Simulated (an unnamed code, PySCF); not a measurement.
C₂H₃ClF₂Si, SMILES F[SiH](F)/C=C\Cl. Atoms are numbered in the order given.

```xyz
9

F      2.0418    -1.5820    -0.3705
Si     1.0580    -0.3179    -0.1586
F      1.1373     0.5570    -1.5123
C     -0.6421    -1.0084     0.0845
C     -1.6942    -0.2981     0.4968
Cl    -1.6201     1.3958     0.8255
H      1.5728     0.5031     0.9555
H     -0.8138    -2.0759    -0.0955
H     -2.6928    -0.7135     0.6612
```
Charge 0, spin multiplicity 1.

Geometry: PBE0-D3(BJ)/def2-SVP. The structure was generated by enumeration; whether it is a known compound was not checked. The values are those of a single conformer.

Two levels are set side by side: PBE-D3(BJ)/def2-SVP (unnamed code) and PBE0-D3(BJ)/def2-SVP (unnamed code). Each level has its own optimised geometry; the coordinates shown are those of the second. Frequencies come from the Hessian of PySCF at each geometry. Differences are taken from unrounded values.

```tsv
quantity	PBE0-D3(BJ)	PBE-D3(BJ)	PBE-D3(BJ) minus PBE0-D3(BJ)
mean bond length (Å)	1.476	1.488	0.012
bond F1–Si2 (Å)	1.616	1.631	0.016
bond Si2–F3 (Å)	1.614	1.630	0.016
bond Si2–C4 (Å)	1.851	1.860	0.009
bond C4–C5 (Å)	1.335	1.346	0.011
bond C5–Cl6 (Å)	1.727	1.740	0.013
bond Si2–H7 (Å)	1.477	1.489	0.013
bond C4–H8 (Å)	1.096	1.104	0.008
bond C5–H9 (Å)	1.094	1.102	0.008
highest harmonic wavenumber (cm⁻¹)	3223	3125	-97
mean harmonic wavenumber (cm⁻¹)	1022	984	-37
zero-point energy (kcal/mol)	30.67	29.55	-1.12
```

GGA bonds tend to be longer and softer than those of functionals with exact exchange. Differences between two approximate levels are no errors against the true value.
